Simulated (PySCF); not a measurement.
PySCF job for C₆H₁₄S₂, SMILES CSCCCCSC, PBE/def2-SVP. Coordinates come from a B3LYP-D3(BJ)/def2-SVP optimisation. Other conformers were not sampled.

```python
import numpy as np
from pyscf import gto, scf, dft, lo
from pyscf.data import radii
from pyscf.prop.polarizability import rks as pol

mol = gto.M(
    atom='''
    C     0.62308032    4.67691522    0.00000000
    S    -0.65672004    3.38559640   -0.00000000
    C     0.41809934    1.90620834    0.00000000
    C    -0.42672157    0.63534345   -0.00000000
    C     0.42672157   -0.63534346    0.00000000
    C    -0.41809934   -1.90620834   -0.00000000
    S     0.65672004   -3.38559639    0.00000000
    C    -0.62308032   -4.67691522   -0.00000000
    H     1.25627832    4.61416132   -0.89890873
    H     0.10524012    5.64654142    0.00000000
    H     1.25627832    4.61416132    0.89890873
    H     1.06984225    1.93421061    0.88994432
    H     1.06984226    1.93421062   -0.88994433
    H    -1.08860398    0.63923260   -0.88347310
    H    -1.08860399    0.63923260    0.88347311
    H     1.08860398   -0.63923260    0.88347310
    H     1.08860399   -0.63923260   -0.88347311
    H    -1.06984226   -1.93421062    0.88994433
    H    -1.06984225   -1.93421061   -0.88994432
    H    -1.25627832   -4.61416132    0.89890873
    H    -0.10524012   -5.64654142   -0.00000000
    H    -1.25627832   -4.61416132   -0.89890873
    ''',
    basis='def2-SVP',
    charge=0,
    spin=0,
    symmetry=True,
    max_memory=1600,
    verbose=4,
)
mf = dft.RKS(mol, xc='pbe').density_fit(auxbasis='def2-universal-jkfit')
mf.grids.level = 3
mf.conv_tol = 1e-10
mf.max_cycle = 100
mf.kernel()
mf.analyze()

# [left out here: the lines that compute and print the populations, bond orders and multipoles]
```

Output:

```
PySCF version 2.14.0

[INPUT] verbose = 4
[INPUT] num. atoms = 22
[INPUT] num. electrons = 82
[INPUT] charge = 0
[INPUT] spin (= nelec alpha-beta = 2S) = 0
[INPUT] symmetry True subgroup None
[INPUT] Mole.unit = angstrom
[INPUT] Symbol           X                Y                Z      unit          X                Y                Z       unit  Magmom
[INPUT]  1 C      0.623080320000   4.676915220000   0.000000000000 AA    1.177451158406   8.838088873610   0.000000000000 Bohr   0.0
[INPUT]  2 S     -0.656720040000   3.385596400000   0.000000000000 AA   -1.241021016113   6.397849964313   0.000000000000 Bohr   0.0
[INPUT]  3 C      0.418099340000   1.906208340000   0.000000000000 AA    0.790093245461   3.602211698962   0.000000000000 Bohr   0.0
[INPUT]  4 C     -0.426721570000   0.635343450000   0.000000000000 AA   -0.806386898744   1.200625115536   0.000000000000 Bohr   0.0
[INPUT]  5 C      0.426721570000  -0.635343460000   0.000000000000 AA    0.806386898744  -1.200625134434   0.000000000000 Bohr   0.0
[INPUT]  6 C     -0.418099340000  -1.906208340000   0.000000000000 AA   -0.790093245461  -3.602211698962   0.000000000000 Bohr   0.0
[INPUT]  7 S      0.656720040000  -3.385596390000   0.000000000000 AA    1.241021016113  -6.397849945416   0.000000000000 Bohr   0.0
[INPUT]  8 C     -0.623080320000  -4.676915220000   0.000000000000 AA   -1.177451158406  -8.838088873610   0.000000000000 Bohr   0.0
[INPUT]  9 H      1.256278320000   4.614161320000  -0.898908730000 AA    2.374021961029   8.719501189362  -1.698691310681 Bohr   0.0
[INPUT] 10 H      0.105240120000   5.646541420000   0.000000000000 AA    0.198875004116  10.670416834813   0.000000000000 Bohr   0.0
[INPUT] 11 H      1.256278320000   4.614161320000   0.898908730000 AA    2.374021961029   8.719501189362   1.698691310681 Bohr   0.0
[INPUT] 12 H      1.069842250000   1.934210610000   0.889944320000 AA    2.021708848988   3.655128320128   1.681751030912 Bohr   0.0
[...]
MO #171 (Bu #56), energy= 2.35957775369481 occ= 0
MO #172 (Ag #57), energy= 2.39817744298537 occ= 0
MO #173 (Bu #57), energy= 2.42418403920554 occ= 0
MO #174 (Ag #58), energy= 2.48511233281544 occ= 0
MO #175 (Bg #30), energy= 2.501187284095 occ= 0
MO #176 (Bu #58), energy= 2.53877032202826 occ= 0
MO #177 (Ag #59), energy= 2.59163661654645 occ= 0
MO #178 (Bu #59), energy= 2.59834631740669 occ= 0
MO #179 (Ag #60), energy= 2.71597616238185 occ= 0
MO #180 (Bg #31), energy= 2.76039872748244 occ= 0
MO #181 (Bu #60), energy= 2.76766173146207 occ= 0
MO #182 (Au #31), energy= 2.79934640253615 occ= 0
MO #183 (Bg #32), energy= 2.80144404622982 occ= 0
MO #184 (Ag #61), energy= 2.80476477334439 occ= 0
MO #185 (Bu #61), energy= 2.8304394878973 occ= 0
MO #186 (Ag #62), energy= 2.83308113257871 occ= 0
MO #187 (Au #32), energy= 2.87355517316207 occ= 0
MO #188 (Bu #62), energy= 2.92521217194387 occ= 0
MO #189 (Bg #33), energy= 2.97748328316745 occ= 0
MO #190 (Au #33), energy= 2.98599379983996 occ= 0
 ** Mulliken pop on meta-lowdin orthogonal AOs  **
 ** Mulliken pop  **
pop of  0 C 1s            1.99982
pop of  0 C 2s            1.05764
pop of  0 C 3s            0.00373
pop of  0 C 2px           1.06351
pop of  0 C 2py           1.06833
pop of  0 C 2pz           1.13919
pop of  0 C 3px           0.00329
pop of  0 C 3py           0.00266
pop of  0 C 3pz           0.00332
pop of  0 C 3dxy          0.00168
pop of  0 C 3dyz          0.00040
pop of  0 C 3dz^2         0.00111
pop of  0 C 3dxz          0.00142
pop of  0 C 3dx2-y2       0.00035
pop of  1 S 1s            2.00000
pop of  1 S 2s            1.99976
pop of  1 S 3s            1.72651
pop of  1 S 4s            0.00565
pop of  1 S 2px           1.99983
pop of  1 S 2py           1.99978
pop of  1 S 2pz           1.99991
pop of  1 S 3px           1.32368
pop of  1 S 3py           0.95988
pop of  1 S 3pz           1.94894
pop of  1 S 4px           0.00206
pop of  1 S 4py           0.00761
pop of  1 S 4pz           0.00185
pop of  1 S 3dxy          0.01062
pop of  1 S 3dyz          0.00149
pop of  1 S 3dz^2         0.00459
pop of  1 S 3dxz          0.00239
pop of  1 S 3dx2-y2       0.00382
pop of  2 C 1s            1.99981
pop of  2 C 2s            1.03821
pop of  2 C 3s            0.00320
pop of  2 C 2px           1.04669
pop of  2 C 2py           0.98619
pop of  2 C 2pz           1.12695
pop of  2 C 3px           0.00264
pop of  2 C 3py           0.00203
pop of  2 C 3pz           0.00307
pop of  2 C 3dxy          0.00153
pop of  2 C 3dyz          0.00072
pop of  2 C 3dz^2         0.00092
pop of  2 C 3dxz          0.00150
pop of  2 C 3dx2-y2       0.00053
pop of  3 C 1s            1.99981
pop of  3 C 2s            0.99218
pop of  3 C 3s            0.00331
pop of  3 C 2px           1.05332
pop of  3 C 2py           0.99151
pop of  3 C 2pz           1.11311
pop of  3 C 3px           0.00303
pop of  3 C 3py           0.00271
pop of  3 C 3pz           0.00311
pop of  3 C 3dxy          0.00072
pop of  3 C 3dyz          0.00029
pop of  3 C 3dz^2         0.00066
pop of  3 C 3dxz          0.00131
pop of  3 C 3dx2-y2       0.00047
pop of  4 C 1s            1.99981
pop of  4 C 2s            0.99218
pop of  4 C 3s            0.00331
pop of  4 C 2px           1.05332
pop of  4 C 2py           0.99151
pop of  4 C 2pz           1.11311
pop of  4 C 3px           0.00303
pop of  4 C 3py           0.00271
pop of  4 C 3pz           0.00311
pop of  4 C 3dxy          0.00072
pop of  4 C 3dyz          0.00029
pop of  4 C 3dz^2         0.00066
pop of  4 C 3dxz          0.00131
pop of  4 C 3dx2-y2       0.00047
pop of  5 C 1s            1.99981
pop of  5 C 2s            1.03821
pop of  5 C 3s            0.00320
pop of  5 C 2px           1.04669
pop of  5 C 2py           0.98619
pop of  5 C 2pz           1.12695
pop of  5 C 3px           0.00264
pop of  5 C 3py           0.00203
pop of  5 C 3pz           0.00307
pop of  5 C 3dxy          0.00153
pop of  5 C 3dyz          0.00072
pop of  5 C 3dz^2         0.00092
pop of  5 C 3dxz          0.00150
pop of  5 C 3dx2-y2       0.00053
pop of  6 S 1s            2.00000
pop of  6 S 2s            1.99976
pop of  6 S 3s            1.72651
pop of  6 S 4s            0.00565
pop of  6 S 2px           1.99983
pop of  6 S 2py           1.99978
pop of  6 S 2pz           1.99991
pop of  6 S 3px           1.32368
pop of  6 S 3py           0.95988
pop of  6 S 3pz           1.94894
pop of  6 S 4px           0.00206
pop of  6 S 4py           0.00761
pop of  6 S 4pz           0.00185
pop of  6 S 3dxy          0.01062
pop of  6 S 3dyz          0.00149
pop of  6 S 3dz^2         0.00459
pop of  6 S 3dxz          0.00239
pop of  6 S 3dx2-y2       0.00382
pop of  7 C 1s            1.99982
pop of  7 C 2s            1.05764
pop of  7 C 3s            0.00373
pop of  7 C 2px           1.06351
pop of  7 C 2py           1.06833
pop of  7 C 2pz           1.13919
pop of  7 C 3px           0.00329
pop of  7 C 3py           0.00266
pop of  7 C 3pz           0.00332
pop of  7 C 3dxy          0.00168
pop of  7 C 3dyz          0.00040
pop of  7 C 3dz^2         0.00111
pop of  7 C 3dxz          0.00142
pop of  7 C 3dx2-y2       0.00035
pop of  8 H 1s            0.88334
pop of  8 H 2s            0.00724
pop of  8 H 2px           0.00032
pop of  8 H 2py           0.00008
pop of  8 H 2pz           0.00066
pop of  9 H 1s            0.86744
pop of  9 H 2s            0.00765
pop of  9 H 2px           0.00020
pop of  9 H 2py           0.00078
pop of  9 H 2pz           0.00005
pop of  10 H 1s           0.88334
pop of  10 H 2s           0.00724
pop of  10 H 2px          0.00032
pop of  10 H 2py          0.00008
pop of  10 H 2pz          0.00066
pop of  11 H 1s           0.89421
pop of  11 H 2s           0.00689
pop of  11 H 2px          0.00036
pop of  11 H 2py          0.00013
pop of  11 H 2pz          0.00063
pop of  12 H 1s           0.89421
pop of  12 H 2s           0.00689
pop of  12 H 2px          0.00036
pop of  12 H 2py          0.00013
pop of  12 H 2pz          0.00063
pop of  13 H 1s           0.89737
pop of  13 H 2s           0.00749
pop of  13 H 2px          0.00041
pop of  13 H 2py          0.00007
pop of  13 H 2pz          0.00056
pop of  14 H 1s           0.89737
pop of  14 H 2s           0.00749
pop of  14 H 2px          0.00041
pop of  14 H 2py          0.00007
pop of  14 H 2pz          0.00056
pop of  15 H 1s           0.89737
pop of  15 H 2s           0.00749
pop of  15 H 2px          0.00041
pop of  15 H 2py          0.00007
pop of  15 H 2pz          0.00056
pop of  16 H 1s           0.89737
pop of  16 H 2s           0.00749
pop of  16 H 2px          0.00041
pop of  16 H 2py          0.00007
pop of  16 H 2pz          0.00056
pop of  17 H 1s           0.89421
pop of  17 H 2s           0.00689
pop of  17 H 2px          0.00036
pop of  17 H 2py          0.00013
pop of  17 H 2pz          0.00063
pop of  18 H 1s           0.89421
pop of  18 H 2s           0.00689
pop of  18 H 2px          0.00036
pop of  18 H 2py          0.00013
pop of  18 H 2pz          0.00063
pop of  19 H 1s           0.88334
pop of  19 H 2s           0.00724
pop of  19 H 2px          0.00032
pop of  19 H 2py          0.00008
pop of  19 H 2pz          0.00066
pop of  20 H 1s           0.86744
pop of  20 H 2s           0.00765
pop of  20 H 2px          0.00020
pop of  20 H 2py          0.00078
pop of  20 H 2pz          0.00005
pop of  21 H 1s           0.88334
pop of  21 H 2s           0.00724
pop of  21 H 2px          0.00032
pop of  21 H 2py          0.00008
pop of  21 H 2pz          0.00066
 [note: PySCF takes these on meta-Lowdin orbitals]
 ** Mulliken atomic charges  **
charge of    0C =     -0.34645
charge of    1S =      0.00163
charge of    2C =     -0.21400
charge of    3C =     -0.16555
charge of    4C =     -0.16555
charge of    5C =     -0.21400
charge of    6S =      0.00163
charge of    7C =     -0.34645
charge of    8H =      0.10835
charge of    9H =      0.12388
charge of   10H =      0.10835
charge of   11H =      0.09778
charge of   12H =      0.09778
charge of   13H =      0.09410
charge of   14H =      0.09410
charge of   15H =      0.09410
charge of   16H =      0.09410
charge of   17H =      0.09778
charge of   18H =      0.09778
charge of   19H =      0.10835
charge of   20H =      0.12388
charge of   21H =      0.10835
Dipole moment(X, Y, Z, Debye):  0.00000, -0.00000,  0.00000
Mulliken charges [-0.1206 -0.1115 -0.1049 -0.013  -0.013  -0.1049 -0.1115 -0.1206  0.0643
  0.0686  0.0643  0.0493  0.0493  0.027   0.027   0.027   0.027   0.0493
  0.0493  0.0643  0.0686  0.0643] spin [0. 0. 0. 0. 0. 0. 0. 0. 0. 0. 0. 0. 0. 0. 0. 0. 0. 0. 0. 0. 0. 0.]
lowdin charges [-0.1775  0.1951 -0.1407 -0.0567 -0.0567 -0.1407  0.1951 -0.1775  0.0247
  0.0352  0.0247  0.0205  0.0205  0.0271  0.0271  0.0271  0.0271  0.0205
  0.0205  0.0247  0.0352  0.0247] spin [0. 0. 0. 0. 0. 0. 0. 0. 0. 0. 0. 0. 0. 0. 0. 0. 0. 0. 0. 0. 0. 0.]
meta_lowdin charges [-0.3464  0.0016 -0.214  -0.1655 -0.1655 -0.214   0.0016 -0.3464  0.1084
  0.1239  0.1084  0.0978  0.0978  0.0941  0.0941  0.0941  0.0941  0.0978
  0.0978  0.1084  0.1239  0.1084] spin [0. 0. 0. 0. 0. 0. 0. 0. 0. 0. 0. 0. 0. 0. 0. 0. 0. 0. 0. 0. 0. 0.]
IAO charges [-0.4874  0.0765 -0.3171 -0.2399 -0.2399 -0.3171  0.0765 -0.4874  0.1414
  0.1604  0.1414  0.1311  0.1311  0.1312  0.1312  0.1312  0.1312  0.1311
  0.1311  0.1414  0.1604  0.1414] spin [0. 0. 0. 0. 0. 0. 0. 0. 0. 0. 0. 0. 0. 0. 0. 0. 0. 0. 0. 0. 0. 0.]
bond order C1-S2: Mayer 1.028, Wiberg (Lowdin) 1.156
bond order S2-C3: Mayer 1.017, Wiberg (Lowdin) 1.120
bond order C3-C4: Mayer 1.075, Wiberg (Lowdin) 1.060
bond order C4-C5: Mayer 1.106, Wiberg (Lowdin) 1.031
bond order C5-C6: Mayer 1.075, Wiberg (Lowdin) 1.060
bond order C6-S7: Mayer 1.017, Wiberg (Lowdin) 1.120
bond order S7-C8: Mayer 1.028, Wiberg (Lowdin) 1.156
bond order C1-H9: Mayer 0.963, Wiberg (Lowdin) 0.975
bond order C1-H10: Mayer 0.968, Wiberg (Lowdin) 0.975
bond order C1-H11: Mayer 0.963, Wiberg (Lowdin) 0.975
bond order C3-H12: Mayer 0.936, Wiberg (Lowdin) 0.949
bond order C3-H13: Mayer 0.936, Wiberg (Lowdin) 0.949
bond order C4-H14: Mayer 0.932, Wiberg (Lowdin) 0.932
bond order C4-H15: Mayer 0.932, Wiberg (Lowdin) 0.932
bond order C5-H16: Mayer 0.932, Wiberg (Lowdin) 0.932
bond order C5-H17: Mayer 0.932, Wiberg (Lowdin) 0.932
bond order C6-H18: Mayer 0.936, Wiberg (Lowdin) 0.949
bond order C6-H19: Mayer 0.936, Wiberg (Lowdin) 0.949
bond order C8-H20: Mayer 0.963, Wiberg (Lowdin) 0.975
bond order C8-H21: Mayer 0.968, Wiberg (Lowdin) 0.975
bond order C8-H22: Mayer 0.963, Wiberg (Lowdin) 0.975
dipole / D [ 0. -0.  0.] traceless quadrupole (Buckingham) / D A [[-3.2605 15.5238 -0.    ]
 [15.5238  6.6009 -0.    ]
 [-0.     -0.     -3.3404]]
ESP charges [-0.4332 -0.179  -0.1115 -0.0758 -0.0758 -0.1115 -0.179  -0.4332  0.1443
  0.194   0.1443  0.0982  0.0982  0.0602  0.0602  0.0602  0.0602  0.0982
  0.0982  0.1443  0.194   0.1443]
Isotropic polarizability 104.243732048
Polarizability anisotropy 67.8992587479
 [note: both in bohr^3; PySCF takes this anisotropy from the diagonal elements only, leaving out alpha_xy = 5.58 in this frame, so the rotation-invariant anisotropy is slightly larger]
```

The calculation finished and met its thresholds.

Cost: about 2.6 core-minutes (a rough figure).
